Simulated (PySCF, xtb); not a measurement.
Al(Cl)2(OH)(NH3) (AlCl2H4NO), SMILES N.[Cl][Al]([OH])[Cl] (of its parts, which are bonded in the computed structure), neutral, multiplicity 1.

GFN2-xTB (xtb 6.7.1) at its own geometry gives an orbital gap of 7.10 eV and a dipole moment of 6.16 D.

Coordinates come from a r2SCAN-D4/def2-SVP optimisation. The structure was generated by enumeration; whether it is a known compound was not checked. Other conformers were not sampled.

What does B3LYP/def2-TZVP in PySCF give? (The exact figures need the calculation; the answer reports its results.)

gap 7.25 eV (levels -7.90 and -0.65 eV), dipole 5.05 D.
